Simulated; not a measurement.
The numbers below are computed, except where a source is named.
Minus the highest occupied eigenvalue as an estimate of the ionisation energy, Th60+ to Th79+. The LB94 potential has the -1/r tail that LDA and GGA lack but no energy functional. Code: a radial shooting solver on a logarithmic mesh with Libxc functionals. Model: Dirac Kohn-Sham, LB94 model potential, spin-unpolarised, spherical densities, finite nucleus; open shells fill j = l - 1/2 first; Fermi nuclear charge, rms radius 5.7848 fm.

species	configuration	HOMO	-e(HOMO) (eV)	<r> (bohr)	IE, NIST (eV)	kind
Th60+	[Ar] 3d10 4s2	4s1/2	4264.4	0.294	4230	theory
Th61+	[Ar] 3d10 4s1	4s1/2	4346.3	0.292	4313	semi-emp.
Th62+	[Ar] 3d10	3d5/2	6947.3	0.139	6972	theory
Th63+	[Ar] 3d9	3d5/2	7113.5	0.139	7130	theory
Th64+	[Ar] 3d8	3d5/2	7281.2	0.138	7299	theory
Th65+	[Ar] 3d7	3d5/2	7450.4	0.137	7480	theory
Th66+	[Ar] 3d6	3d5/2	7621.1	0.136	7650	theory
Th67+	[Ar] 3d5	3d5/2	7793.2	0.135	7810	theory
Th68+	[Ar] 3d4	3d3/2	8158.2	0.130	8180	theory
Th69+	[Ar] 3d3	3d3/2	8339.0	0.129	8350	theory
Th70+	[Ar] 3d2	3d3/2	8521.3	0.128	8550	theory
Th71+	[Ar] 3d1	3d3/2	8705.0	0.127	8720	theory
Th72+	[Ar]	3p3/2	9218.7	0.149	9220	theory
Th73+	[Ne] 3s2 3p5	3p3/2	9377.7	0.148	9370	theory
Th74+	[Ne] 3s2 3p4	3p3/2	9537.6	0.148	9540	theory
Th75+	[Ne] 3s2 3p3	3p3/2	9698.5	0.147	9690	theory
Th76+	[Ne] 3s2 3p2	3p1/2	10822.9	0.132	10790	theory
Th77+	[Ne] 3s2 3p1	3p1/2	11002.8	0.131	10970	theory
Th78+	[Ne] 3s2	3s1/2	11390.3	0.140	11340	theory
Th79+	[Ne] 3s1	3s1/2	11558.9	0.140	11510	theory

Reference values: NIST Atomic Spectra Database (exp. = measured, semi-emp. = semi-empirical, theory = theoretical value adopted there). Spin polarisation and multiplet splitting are left out.

Beside tabulated values, note that spin-unpolarised runs miss the spin-polarisation part of the exchange energy of open shells.

Run times: 20 timed runs behind this needed 0.04 to 0.09 s of wall time each (median 0.07 s), on one thread (processor not recorded).
